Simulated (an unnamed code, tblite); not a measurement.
Spin states of Co(tmeda)(acac)2 (C16H30CoN2O4), formally d⁷, each relaxed with PBE-D4/def2-SVP in the unnamed code. Electronic energies in the gas phase.

The 6-31G sets use Cartesian d functions. The xTB rows come from tblite. B3LYP takes the VWN-RPA correlation. Correlated methods freeze 27 core orbitals; core or outer-core shells of Co are correlated, in sets that lack core-valence functions. The rows differ in basis, and correlated rows in double-zeta sets carry the largest basis error. Single mean-field runs in def2-TZVP are fitted with def2-universal-jkfit.

Doublet geometry:

```xyz
53

Co   -0.005   -0.079    0.046
N     0.487   -1.995    0.798
C     1.940   -2.236    0.770
C     0.011   -2.138    2.186
C    -0.233   -2.928   -0.099
C    -0.109   -2.534   -1.570
N    -0.716   -1.228   -1.842
C    -2.174   -1.287   -1.909
C    -0.170   -0.599   -3.043
H     2.177   -3.246    1.180
H     2.446   -1.467    1.382
H     2.328   -2.154   -0.259
H     0.229   -3.159    2.578
H    -1.073   -1.937    2.219
H     0.516   -1.379    2.812
H    -1.299   -2.916    0.205
H     0.134   -3.974    0.043
H    -0.557   -3.343   -2.203
H     0.961   -2.472   -1.852
H    -2.525   -1.879   -2.792
H    -2.581   -0.260   -1.985
H    -2.588   -1.736   -0.988
H    -0.411   -1.179   -3.969
H    -0.589    0.420   -3.139
H     0.925   -0.499   -2.934
O     0.665    0.852    1.796
C     1.735    1.534    1.815
C     1.963    2.396    3.046
C     2.717    1.548    0.781
C     2.644    0.839   -0.434
C     3.788    0.947   -1.424
O     1.689    0.067   -0.818
H     2.939    2.916    3.043
H     1.153    3.151    3.112
H     1.885    1.771    3.959
H     3.606    2.174    0.937
H     4.622    1.565   -1.046
H     3.416    1.384   -2.374
H     4.171   -0.066   -1.667
O    -1.699   -0.294    0.846
C    -2.608    0.617    0.904
C    -3.828    0.240    1.716
C    -2.537    1.879    0.281
C    -1.442    2.316   -0.504
C    -1.471    3.689   -1.141
O    -0.388    1.628   -0.739
H    -4.606    1.025    1.701
H    -4.263   -0.706    1.332
H    -3.531    0.051    2.769
H    -3.385    2.564    0.413
H    -2.409    4.235   -0.937
H    -1.335    3.600   -2.238
H    -0.615    4.286   -0.765
```

Quartet geometry:

```xyz
53

Co   -0.169    0.068    0.047
N    -2.313   -0.215   -0.527
C    -2.551    0.428   -1.824
C    -2.628   -1.647   -0.610
C    -3.052    0.441    0.564
C    -2.402    1.757    0.984
N    -1.028    1.561    1.475
C    -0.996    1.002    2.831
C    -0.252    2.808    1.427
H    -3.620    0.331   -2.135
H    -1.908   -0.051   -2.587
H    -2.270    1.496   -1.788
H    -3.701   -1.818   -0.869
H    -2.384   -2.127    0.355
H    -1.985   -2.106   -1.385
H    -3.069   -0.260    1.423
H    -4.118    0.626    0.281
H    -3.041    2.260    1.753
H    -2.350    2.445    0.116
H    -1.441    1.709    3.573
H     0.055    0.798    3.112
H    -1.535    0.038    2.868
H    -0.676    3.583    2.112
H     0.791    2.587    1.722
H    -0.234    3.182    0.388
O     0.447   -1.233   -1.389
C     1.257   -0.928   -2.327
C     1.915   -2.098   -3.035
C     1.568    0.394   -2.739
C     0.987    1.570   -2.207
C     1.383    2.915   -2.786
O     0.124    1.608   -1.262
H     2.585   -1.789   -3.859
H     2.495   -2.686   -2.294
H     1.134   -2.777   -3.433
H     2.286    0.513   -3.563
H     2.061    2.833   -3.656
H     1.883    3.516   -1.997
H     0.473    3.475   -3.083
O    -0.391   -1.500    1.338
C     0.590   -2.205    1.760
C     0.223   -3.560    2.334
C     1.950   -1.812    1.741
C     2.430   -0.560    1.277
C     3.913   -0.253    1.376
O     1.706    0.364    0.775
H     1.087   -4.101    2.765
H    -0.556   -3.436    3.114
H    -0.226   -4.184    1.533
H     2.686   -2.516    2.152
H     4.497   -1.066    1.846
H     4.060    0.683    1.953
H     4.308   -0.061    0.357
```

Run but left out: HF/6-31G, HF/def2-SVP, HF/def2-TZVP, MP2/def2-SVP (doublet: ⟨S²⟩ 1.31 to 1.34, where a pure state has 0.75).

Only these spin states were relaxed.

Problem. Estimate which spin state lies lowest at each of these levels, and by how much: GFN2-xTB; PBE-D4/def2-TZVP; r2SCAN-D4/def2-TZVP; r2SCANh-D4/def2-TZVP; B3LYP-D4/6-31G; B3LYP-D4/def2-TZVP; PBE0-D4/def2-TZVP; RPA@PBE/def2-SVP.

Solution. 
```json
{"level": "GFN2-xTB", "quartet − doublet (kJ/mol)": "124.0", "lowest of these": "doublet", "remarks": "–"}
{"level": "PBE-D4/def2-TZVP", "quartet − doublet (kJ/mol)": "6.2", "lowest of these": "doublet", "remarks": "–"}
{"level": "r2SCAN-D4/def2-TZVP", "quartet − doublet (kJ/mol)": "-25.5", "lowest of these": "quartet", "remarks": "spin-contaminated (⟨S²⟩ 0.86) (doublet)"}
{"level": "r2SCANh-D4/def2-TZVP", "quartet − doublet (kJ/mol)": "-50.1", "lowest of these": "quartet", "remarks": "spin-contaminated (⟨S²⟩ 1.00) (doublet)"}
{"level": "B3LYP-D4/6-31G", "quartet − doublet (kJ/mol)": "-58.3", "lowest of these": "quartet", "remarks": "spin-contaminated (⟨S²⟩ 0.92) (doublet)"}
{"level": "B3LYP-D4/def2-TZVP", "quartet − doublet (kJ/mol)": "-44.8", "lowest of these": "quartet", "remarks": "–"}
{"level": "PBE0-D4/def2-TZVP", "quartet − doublet (kJ/mol)": "-62.7", "lowest of these": "quartet", "remarks": "spin-contaminated (⟨S²⟩ 0.98) (doublet)"}
{"level": "RPA@PBE/def2-SVP", "quartet − doublet (kJ/mol)": "-53.9", "lowest of these": "quartet", "remarks": "–"}
```

Change of the quartet − doublet gap on mixing in exact exchange, in kJ/mol: PBE to PBE0 (25 % exact exchange) -68.9; r2SCAN to r2SCANh (10 % exact exchange) -24.7. The xTB methods have no term that favours high spin, so they put low spin too low.

```csv
state,donor atoms,mean metal–ligand distance (Å),range (Å),Mulliken spin on the metal (PBE0)
doublet,6,2.040,1.89–2.32,0.94
quartet,6,2.104,2.03–2.24,2.74
```

⟨S²⟩ at PBE0-D4/def2-TZVP: doublet 0.98 (pure 0.75), quartet 3.76 (pure 3.75).

Run times (inputs of 53 atoms), on AMD EPYC 7R13: PBE-D4/def2-TZVP single point in the unnamed code (2 runs), 15 to 19 s each on one NVIDIA H100 GPU, with 2 threads; r2SCAN-D4/def2-TZVP single point in the unnamed code (2 runs), 22 to 26 s each on one NVIDIA H100 GPU, with 2 threads; PBE0-D4/def2-TZVP single point in the unnamed code (2 runs), 23 to 31 s each on one NVIDIA H100 GPU, with 2 threads; r2SCANh-D4/def2-TZVP single point in the unnamed code (2 runs), 39 to 65 s each on one NVIDIA H100 GPU, with 2 threads; PBE-D4/def2-SVP relaxation in the unnamed code (2 runs), 2.9 to 3.5 min each on one NVIDIA H100 GPU, with 2 threads. The times give a sense of scale, and aren't a controlled comparison. The hosts and some GPUs were shared with other jobs. The unnamed code was a development build.
